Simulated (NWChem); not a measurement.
```json
[
 {"": "A", "SMILES": "NB1C=N[C@H]1F", "formula": "C2H4BFN2", "geometry optimised at": "B3LYP/6-31G* (spherical d)"},
 {"": "B", "SMILES": "[Br][CdH]", "formula": "CdHBr", "geometry optimised at": "PBE0/def2-SVP"},
 {"": "C", "SMILES": "C[O][Pb][I]", "formula": "CH3IOPb, singlet", "geometry optimised at": "PBE0/def2-SVP"},
 {"": "D", "SMILES": "[Cd]", "formula": "Cd", "geometry optimised at": "none"}
]
```

**Question.** Rank by vertical ionisation energy (ΔSCF), lowest first, as NWChem gives it at PBE0/def2-SVP; def2 core potentials past Kr. Flexible species stand in one conformer each, which need not be the lowest.

**Answer.** D (8.80 eV), C (9.14 eV), A (9.36 eV), B (10.53 eV)
